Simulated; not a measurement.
The structure below was handed to an optimiser as a first guess. Al3Si, start arrangement: centred triangle, atoms in the order Al-Al-Al-Si.

```xyz
4

Al     0.0000     0.0000     0.0000
Al     2.4668     0.0000     0.0000
Al    -1.2334     2.1364     0.0000
Si    -1.2334    -2.1364     0.0000
```
Charge 0, spin multiplicity 2.

Method: PBE-D3(BJ)/def2-TZVP, unrestricted.

After 18 energy evaluations the energy has fallen by 207.4 kJ/mol and the atoms rearrange to a network that is planar, 5 bonds (2 Al with 2 neighbours, 1 Al with 3 neighbours, 1 Si with 3 neighbours). Against the start: Newly counted as bonds: Al2–Si4 (4.27 → 2.40 Å), Al3–Si4 (4.27 → 2.40 Å). The end point (C2v): minimum.

Final geometry:
Bond lengths (Å): Al1–Al2 2.566, Al1–Al3 2.566, Al1–Si4 2.742, Al2–Si4 2.403, Al3–Si4 2.403; angles (°): Al2–Al1–Al3 107.4, Al2–Al1–Si4 53.7, Al3–Al1–Si4 53.7, Al1–Al2–Si4 66.9, Al1–Al3–Si4 66.9, Al1–Si4–Al2 59.4, Al1–Si4–Al3 59.4, Al2–Si4–Al3 118.8.

At the end point <S²> = 0.76. The multiplicity was held at 2; other spin states were not compared, and one may lie lower. Bonds are judged by distance (1.2 times the sum of covalent radii, 1.32 for bridging hydrogen, 1.5 where pieces are held stiffly; atoms across a flat four-ring of two O, N, S or halogen bridges, and doubly bridged s-block atoms, are not joined).
